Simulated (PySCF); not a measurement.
CH2N, charge -1, singlet, geometry from GFN2-xTB (a state made from the parent by changing its charge); M062X/cc-pVDZ run with PySCF.

Input for PySCF:
```python
from pyscf import gto, scf, dft

mol = gto.M(
    atom='''
C    -0.451837    0.100928    0.017908
N     0.720655   -0.160975   -0.028562
H    -1.371375   -0.663514    0.092510
H    -0.962186    1.184769   -0.000023
''',
    basis='cc-pvdz',
    charge=-1,
    spin=0,
    verbose=4,
)

mf = dft.RKS(mol)
mf.xc = 'm062x'
mf.diis = False
mf.max_cycle = 100
mf.kernel()
```

Predict the main parts of the log of this PySCF run.


```
PySCF version 2.14.0

[INPUT] verbose = 4
[INPUT] num. atoms = 4
[INPUT] num. electrons = 16
[INPUT] charge = -1
[INPUT] spin (= nelec alpha-beta = 2S) = 0
[INPUT] symmetry False subgroup None
[INPUT] Mole.unit = angstrom
[INPUT] Symbol           X                Y                Z      unit          X                Y                Z       unit  Magmom
[...]
nuclear repulsion = 27.5031792307848
number of shells = 16
number of NR pGTOs = 66
number of NR cGTOs = 38
basis = cc-pvdz
ecp = {}

******** <class 'pyscf.dft.rks.RKS'> ********
method = RKS
initial guess = minao
damping factor = 0
level_shift factor = 0
DIIS disabled
SCF conv_tol = 1e-09
SCF conv_tol_grad = None
SCF max_cycles = 100
direct_scf = True
direct_scf_tol = 1e-13
XC library pyscf.dft.libxc version 7.1.2
    S. Lehtola, C. Steigemann, M. J. T. Oliveira, and M. A. L. Marques,  SoftwareX 7, 1–5 (2018)
XC functionals = m062x
    Y. Zhao and D. G. Truhlar,  Theor. Chem. Acc. 120, 215 (2008)
    Y. Zhao and D. G. Truhlar,  Theor. Chem. Acc. 120, 215 (2008)
radial grids:
    Treutler-Ahlrichs [JCP 102, 346 (1995); DOI:10.1063/1.469408] (M4) radial grids

becke partition: Becke, JCP 88, 2547 (1988); DOI:10.1063/1.454033
pruning grids: <function nwchem_prune>
grids dens level: 3
symmetrized grids: False
atomic radii adjust function: <function treutler_atomic_radii_adjust>
small_rho_cutoff = 0
Set gradient conv threshold to 3.16228e-05
Initial guess from minao.
tot grids = 47640
init E= -93.9705983154389
[...]
cycle= 1 E= -93.8286080688488  delta_E= 0.142  |g|= 0.607  |ddm|= 1.91
[...]
cycle= 2 E= -93.7186637355955  delta_E= 0.11  |g|= 0.934  |ddm|= 2.55
[...]
cycle= 3 E= -93.4557181168762  delta_E= 0.263  |g|= 1.47  |ddm|= 2.52
[...]
cycle= 4 E= -91.7178156214737  delta_E= 1.74  |g|= 2.76  |ddm|= 7.68
[...]
cycle= 5 E= -90.4739959751495  delta_E= 1.24  |g|= 3.64  |ddm|= 8.54
[...]
cycle= 6 E= -86.1420838572572  delta_E= 4.33  |g|= 3.62  |ddm|= 13.5
[...]
cycle= 7 E= -78.0433551005453  delta_E=  8.1  |g|= 4.85  |ddm|= 15.7
[...]
cycle= 8 E= -80.2601071154474  delta_E= -2.22  |g|=    5  |ddm|= 11.6
[...]
cycle= 9 E= -77.0477348271825  delta_E= 3.21  |g|= 4.92  |ddm|= 11.8
[...]
cycle= 10 E= -80.1381847450138  delta_E= -3.09  |g|= 4.99  |ddm|= 11.8
[...]
cycle= 11 E= -77.0390634798204  delta_E=  3.1  |g|= 4.91  |ddm|= 11.8
[...]
cycle= 12 E= -80.133983348145  delta_E= -3.09  |g|= 4.99  |ddm|= 11.8
[...]
cycle= 13 E= -77.0383299537224  delta_E=  3.1  |g|= 4.91  |ddm|= 11.8
[...]
[...]
[...]
cycle= 69 E= -77.0383082796652  delta_E=  3.1  |g|= 4.91  |ddm|= 11.8
[...]
cycle= 70 E= -80.1338500295408  delta_E= -3.1  |g|= 4.99  |ddm|= 11.8
[...]
cycle= 71 E= -77.0383082796652  delta_E=  3.1  |g|= 4.91  |ddm|= 11.8
[...]
cycle= 72 E= -80.133850029541  delta_E= -3.1  |g|= 4.99  |ddm|= 11.8
[...]
cycle= 73 E= -77.0383082796651  delta_E=  3.1  |g|= 4.91  |ddm|= 11.8
[...]
cycle= 74 E= -80.133850029541  delta_E= -3.1  |g|= 4.99  |ddm|= 11.8
[...]
cycle= 75 E= -77.0383082796653  delta_E=  3.1  |g|= 4.91  |ddm|= 11.8
[...]
cycle= 76 E= -80.133850029541  delta_E= -3.1  |g|= 4.99  |ddm|= 11.8
[...]
cycle= 77 E= -77.0383082796653  delta_E=  3.1  |g|= 4.91  |ddm|= 11.8
[...]
cycle= 78 E= -80.1338500295411  delta_E= -3.1  |g|= 4.99  |ddm|= 11.8
[...]
cycle= 79 E= -77.0383082796654  delta_E=  3.1  |g|= 4.91  |ddm|= 11.8
[...]
cycle= 80 E= -80.1338500295409  delta_E= -3.1  |g|= 4.99  |ddm|= 11.8
[...]
cycle= 81 E= -77.0383082796652  delta_E=  3.1  |g|= 4.91  |ddm|= 11.8
[...]
cycle= 82 E= -80.1338500295408  delta_E= -3.1  |g|= 4.99  |ddm|= 11.8
[...]
cycle= 83 E= -77.0383082796654  delta_E=  3.1  |g|= 4.91  |ddm|= 11.8
[...]
cycle= 84 E= -80.133850029541  delta_E= -3.1  |g|= 4.99  |ddm|= 11.8
[...]
cycle= 85 E= -77.0383082796654  delta_E=  3.1  |g|= 4.91  |ddm|= 11.8
[...]
cycle= 86 E= -80.1338500295409  delta_E= -3.1  |g|= 4.99  |ddm|= 11.8
[...]
cycle= 87 E= -77.038308279665  delta_E=  3.1  |g|= 4.91  |ddm|= 11.8
[...]
cycle= 88 E= -80.133850029541  delta_E= -3.1  |g|= 4.99  |ddm|= 11.8
[...]
cycle= 89 E= -77.0383082796653  delta_E=  3.1  |g|= 4.91  |ddm|= 11.8
[...]
cycle= 90 E= -80.133850029541  delta_E= -3.1  |g|= 4.99  |ddm|= 11.8
[...]
cycle= 91 E= -77.0383082796653  delta_E=  3.1  |g|= 4.91  |ddm|= 11.8
[...]
cycle= 92 E= -80.1338500295409  delta_E= -3.1  |g|= 4.99  |ddm|= 11.8
[...]
cycle= 93 E= -77.0383082796652  delta_E=  3.1  |g|= 4.91  |ddm|= 11.8
[...]
cycle= 94 E= -80.1338500295412  delta_E= -3.1  |g|= 4.99  |ddm|= 11.8
[...]
cycle= 95 E= -77.0383082796653  delta_E=  3.1  |g|= 4.91  |ddm|= 11.8
[...]
cycle= 96 E= -80.133850029541  delta_E= -3.1  |g|= 4.99  |ddm|= 11.8
[...]
cycle= 97 E= -77.0383082796653  delta_E=  3.1  |g|= 4.91  |ddm|= 11.8
[...]
cycle= 98 E= -80.133850029541  delta_E= -3.1  |g|= 4.99  |ddm|= 11.8
[...]
cycle= 99 E= -77.0383082796652  delta_E=  3.1  |g|= 4.91  |ddm|= 11.8
[...]
cycle= 100 E= -80.133850029541  delta_E= -3.1  |g|= 4.99  |ddm|= 11.8
SCF not converged.
SCF energy = -80.133850029541
```

The run did not converge; its last values are not results.
